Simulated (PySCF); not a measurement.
How methods differ on the ionisation energy of Pa⁷¹⁺

Pa⁷¹⁺ [Ar] 3d2 (3F) → Pa⁷²⁺ [Ar] 3d1 (2D), as a difference of total energies. Calculation: PySCF 2.14, in an uncontracted even-tempered set (17 s from 23 bohr⁻², ratio 2.5; 13 p from 30 bohr⁻², ratio 2.5; 7 d from 30 bohr⁻², ratio 2.5; 4 f from 110 bohr⁻², ratio 2.7; 3 g from 160 bohr⁻², ratio 2.7); the spin-free X2C one-electron Hamiltonian (Gaussian nucleus). Correlated levels: outer shells: [Ne] frozen; virtual orbitals above 40 to 60 times the deepest correlated orbital energy dropped. The calculations carry no spin-orbit coupling.

```
                method  ionisation energy (eV)
                   UHF                  8675.6
                   LDA                  8671.8
                   PBE                  8674.0
                  PBE0                  8674.8
                r2SCAN                  8677.4
                 TPSSh                  8674.3
                  TPSS                  8674.0
    MP2 (outer shells)                  8675.2
SCS-MP2 (outer shells)                  8675.1
```

Spin-orbit coupling is strong in these open shells (close to jj coupling). The scalar numbers leave it out and a first-order estimate fails, so it can dominate the gap to the real levels.

Breit and QED terms and the two-electron picture change are absent.

For comparison: 8780 ± 60 eV (theoretical estimate listed by NIST; NIST Atomic Spectra Database, ionization energies).
